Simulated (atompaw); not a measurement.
Br: PAW (atompaw) pseudisation with LDA (PW92), scalar-relativistic reference atom.

The input file (atompaw 4.2.0.5):

```
Br 35
LDA-PW scalarrelativistic loggrid 1500 logderivrange -4 5 226
4 4 3 0 0 0
4 1 4.5
0 0 0
c
c
c
v
c
c
v
c
1
1.75 1.35 1.35 1.15
y
-0.9
n
y
0.2
n
custom polynom vanderbiltortho gaussian
bessel
1.75
1.75
1.75
1.75
PWSCFOUT
UPFDX 0.0125d0 UPFXMIN -7.d0 UPFZMESH 35.d0
END
```

Command:

```bash
atompaw < Br.input > Br.log
```

Output (summary file):

```
Completed calculations for Br (AE)

 Exchange-correlation type: LDA, Perdew-Wang correlation

 Radial integration grid is logarithmic
 r0 =   2.4221331E-04 h =   8.4774659E-03   n =      1500 rmax =   8.0000000E+01

 Scalar relativistic calculation

 AEatom converged in  28 iterations
   nz     =  35.00
   delta  =       1.554193780729E-15

 All Electron Orbital energies:
  n  l      occupancy      energy
  1  0      2.0000000E+00 -9.7763221E+02
  2  0      2.0000000E+00 -1.2758937E+02
  3  0      2.0000000E+00 -1.7828547E+01
  4  0      2.0000000E+00 -1.8582577E+00
  2  1      6.0000000E+00 -1.1269215E+02
  3  1      6.0000000E+00 -1.3125549E+01
  4  1      4.5000000E+00 -9.2987087E-01
  3  2      1.0000000E+01 -5.3188021E+00

 Total energy
   Total                    :    -5205.85282587269194

 ---
 Completed calculations for Br (SC)

 Exchange-correlation type: LDA, Perdew-Wang correlation

 Radial integration grid is logarithmic
 r0 =   2.4221331E-04 h =   8.4774659E-03   n =      1500 rmax =   8.0000000E+01

 Scalar relativistic calculation

 SCatom converged in   4 iterations
   nz     =  35.00
   delta  =       2.263470655839E-16

 Valence Electron Orbital energies:
  n  l      occupancy      energy
   4  0      2.0000000E+00 -1.8582577E+00
   4  1      4.5000000E+00 -9.2987087E-01

 Total energy
   Total                    :    -5205.85282587483562
   Valence                  :     -197.15790524247299

 PAW parameters:
       lmax =            1
         rc =    1.7630277069358005
        irc =         1050
   rc_shape =    1.3555264202170381
    rc_vloc =    1.3555264202170381
    rc_core =    1.1538299485541457
   Vloc: truncated form - Vps(r)=A.sin(qr)/r for r<rc
   Projector type: polynomial pseudization + Vanderbilt ortho.
   Gaussian compensation charge shape with gausstol =   1.0000E-04

 Number of basis functions     4
 No.   n  nodes  l      Energy         Cp coeff         Occ
  1    4    3    0   -0.1858258E+01  0.3208547E+03  0.2000000E+01
  2  999    4    0   -0.9000000E+00  0.7330062E+02  0.0000000E+00
  3    4    2    1   -0.9298709E+00  0.6516907E+03  0.4500000E+01
  4  999    3    1    0.2000000E+00  0.1599420E+03  0.0000000E+00

 Eigenvalues of overlap operator (in the basis of projectors):
    1        1.14391425E-01
    2        5.90378686E-01
    3        3.22488511E+02
    4        8.53885787E+02

 Orbital leakage outside PAW augmentation regions
   orb  is_core?  %out_of_sphere
   1 0    T          -0.00
   2 0    T           0.00
   3 0    T           0.01
   4 0    F          37.45
   2 1    T           0.00
   3 1    T           0.03
   4 1    F          57.84
   3 2    T           0.34

 Summary of PAW energies
   Total valence energy     :   -197.15794226821941
   Smooth energy            :     94.76845692686368
   One center               :   -291.92639919508309
   Smooth kinetic           :      8.61836752661386
   Vloc energy              :      5.69812722506073
   Smooth exch-corr         :    -14.42892657273095
   One-center xc            :   -162.73752359877298
```

The run took about 2.9 s on one core of a shared server CPU.
